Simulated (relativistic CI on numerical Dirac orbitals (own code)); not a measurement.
## Inner-shell lines of Te XVIII

Method of calculation: Dirac-Coulomb-Breit CI, separate exchange-only KLI orbitals for each configuration, model QED (radiative potential, 1s self-energy scaled to tabulated hydrogen-like ionisation energies), unscaled Slater integrals (own radial code, finite nucleus).

Configuration list (outside the closed core 2s2 2p6 3s2 3p6 3d10): 1s2 4s2 4p5, 1s 4s2 4p6, 1s 4s2 4p5 5p, 1s2 4s 4p6, 1s 4s 4p6 5p. Levels of other configurations are missing.

The table holds the strongest lines. The upper levels have an inner-shell vacancy. Auger decay, open to those above the ionisation limit, is not computed, and radiative decays to configurations outside the model are missing too. Absolute energies can be off by a few tenths of a per cent, so close lines can change order. LS names give the leading component, which can be well under half, for lower levels too. Brackets number the levels in order of energy.

| E (eV) | Upper | Lower | A (s⁻¹) | gA (s⁻¹) |
| --- | --- | --- | --- | --- |
| 31757.7 | 1s 4s2 4p6 2S_1/2 [4] | 1s2 4s2 4p5 2P°_1/2 [2] | 1.53e+14 | 3.06e+14 |
| 31770.2 | 1s 4s2 4p6 2S_1/2 [4] | 1s2 4s2 4p5 2P°_3/2 [1] | 3.05e+14 | 6.09e+14 |
| 31996.4 | 1s 4s2 4p5 5p 4S_3/2 [5] | 1s2 4s2 4p5 2P°_3/2 [1] | 7.59e+12 | 3.04e+13 |
| 31997.3 | 1s 4s2 4p5 5p 4D_5/2 [6] | 1s2 4s2 4p5 2P°_3/2 [1] | 3.49e+13 | 2.10e+14 |
| 31997.8 | 1s 4s2 4p5 5p 2S_1/2 [7] | 1s2 4s2 4p5 2P°_3/2 [1] | 5.99e+13 | 1.20e+14 |
| 31997.9 | 1s 4s 4p6 5p 4P°_3/2 [24] | 1s2 4s 4p6 2S_1/2 [3] | 2.86e+13 | 1.14e+14 |
| 31998.6 | 1s 4s2 4p5 5p 2D_3/2 [8] | 1s2 4s2 4p5 2P°_3/2 [1] | 1.02e+13 | 4.08e+13 |
| 31998.9 | 1s 4s2 4p5 5p 2D_3/2 [16] | 1s2 4s2 4p5 2P°_1/2 [2] | 3.50e+13 | 1.40e+14 |
| 32001.2 | 1s 4s 4p6 5p 2P°_1/2 [25] | 1s2 4s 4p6 2S_1/2 [3] | 4.20e+13 | 8.41e+13 |
| 32002.2 | 1s 4s2 4p5 5p 2P_3/2 [10] | 1s2 4s2 4p5 2P°_3/2 [1] | 4.39e+13 | 1.76e+14 |
| 32002.8 | 1s 4s2 4p5 5p 2P_1/2 [11] | 1s2 4s2 4p5 2P°_3/2 [1] | 3.17e+13 | 6.33e+13 |
| 32002.9 | 1s 4s2 4p5 5p 2D_5/2 [12] | 1s2 4s2 4p5 2P°_3/2 [1] | 7.61e+13 | 4.57e+14 |
| 32003.1 | 1s 4s2 4p5 5p 2S_1/2 [18] | 1s2 4s2 4p5 2P°_1/2 [2] | 1.73e+13 | 3.45e+13 |
| 32003.4 | 1s 4s 4p6 5p 2P°_3/2 [27] | 1s2 4s 4p6 2S_1/2 [3] | 6.65e+13 | 2.66e+14 |
| 32004.0 | 1s 4s 4p6 5p 2P°_1/2 [28] | 1s2 4s 4p6 2S_1/2 [3] | 6.55e+13 | 1.31e+14 |
| 32004.3 | 1s 4s2 4p5 5p 2P_1/2 [21] | 1s2 4s2 4p5 2P°_1/2 [2] | 8.79e+13 | 1.76e+14 |
| 32004.5 | 1s 4s2 4p5 5p 2P_3/2 [14] | 1s2 4s2 4p5 2P°_3/2 [1] | 5.29e+13 | 2.11e+14 |
| 32004.6 | 1s 4s2 4p5 5p 2D_3/2 [22] | 1s2 4s2 4p5 2P°_1/2 [2] | 7.92e+13 | 3.17e+14 |
| 32006.3 | 1s 4s 4p6 5p 2P°_3/2 [29] | 1s2 4s 4p6 2S_1/2 [3] | 2.00e+13 | 8.01e+13 |
| 32006.9 | 1s 4s2 4p5 5p 4P_1/2 [15] | 1s2 4s2 4p5 2P°_3/2 [1] | 2.13e+13 | 4.26e+13 |

The calculation behind this took 0.17 s (wall time) on one thread (processor not recorded).
